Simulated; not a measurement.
Isolated molecules relaxed with PBE0-D4/def2-TZVP; ΔE leaves out vibrations. CCSD(T)/CBS adds triple-zeta CCSD(T) − MP2 to the extrapolated MP2 energy (def2 sets, frozen cores). Functionals use def2-TZVPP. B3LYP here is the variant with VWN-RPA as its local correlation; programs differ in this. Each species was taken in one conformer, which may not be the lowest.

Reaction (ligand exchange at the Al–C bond): `C=[C](C)[AlH][CH3]` + `NC[SiH3]` → `[CH3][AlH][NH]C[SiH3]` + `C=CC`

```csv
level,ΔE (kJ/mol),difference from CCSD(T)/CBS
PBE-D4,-94.7,3.2
r2SCAN-D4,-99.8,-1.9
PBE0-D4,-94.0,3.9
B3LYP-D4,-100.4,-2.5
ωB97X-V,-96.0,1.9
ωB97M-V,-96.2,1.7
B2PLYP,-100.8,-2.9
PBE,-95.1,2.8
r2SCAN,-99.8,-1.9
PBE0,-94.4,3.5
B3LYP,-101.0,-3.1
HF/def2-TZVPP,-99.3,-1.4
MP2/def2-TZVPP,-98.7,-0.8
SCS-MP2/def2-TZVPP,-99.6,-1.7
CCSD/def2-TZVPP,-99.0,-1.1
CCSD(T)/def2-TZVPP,-98.3,-0.4
HF/def2-QZVPP,-99.8,-1.9
MP2/def2-QZVPP,-98.6,-0.7
SCS-MP2/def2-QZVPP,-99.6,-1.7
HF/CBS(def2),-99.9,-2.0
MP2/CBS(def2),-98.3,-0.4
CCSD/CBS(def2),-98.5,-0.6
CCSD(T)/CBS,-97.9,0
```

Largest T1 diagnostic among the species: 0.012.

CCSD(T)/CBS has its own doubt, a few kJ/mol and more with outer-core shells, so smaller differences from it don't rank the levels.

Wall times of runs on species here (9 to 15 atoms): PBE-D4/def2-TZVPP single point (4 runs), 1.1 to 2.9 s each; CCSD(T)/def2-TZVPP single point (4 runs), 11 s to 3.4 min each. They ran on 2 to 4 threads of Arm Neoverse V2 or Intel Xeon 6975P-C (where recorded). Some hosts were shared, and the program was a development build.
